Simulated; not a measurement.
Results of a calculation; reference values are marked as such.
Coulomb parameter of the 5d shell of the rhenium ion Re2+ in the model configuration [Xe] 4f14 5d4 6s1, as a second difference U = [E(n + 0.5) + E(n - 0.5) - 2 E(n)] / (0.5)^2 with all orbitals relaxed. "Bare": the charge of the atom changes with n. "Screened": the 6s shell takes up the change at fixed total charge, which measures U(5d,5d) + U(6s,6s) - 2 U(5d,6s). Code: a radial shooting solver on a logarithmic mesh with Libxc functionals. Model: scalar-relativistic Kohn-Sham, r2SCAN, spin-unpolarised, spherical densities, finite nucleus; meta-GGA in the generalised Kohn-Sham scheme; Fermi nuclear charge, rms radius 5.3698 fm. Estimate both.

Answer. U(bare) = 11.352 eV, U(screened by 6s) = 0.696 eV, against the Slater integral F0(5d,5d) = 14.305 eV with frozen orbitals.

Timing: 5 timed runs behind this took 0.2 to 0.22 s of wall time each (median 0.2 s), on one thread (processor not recorded).
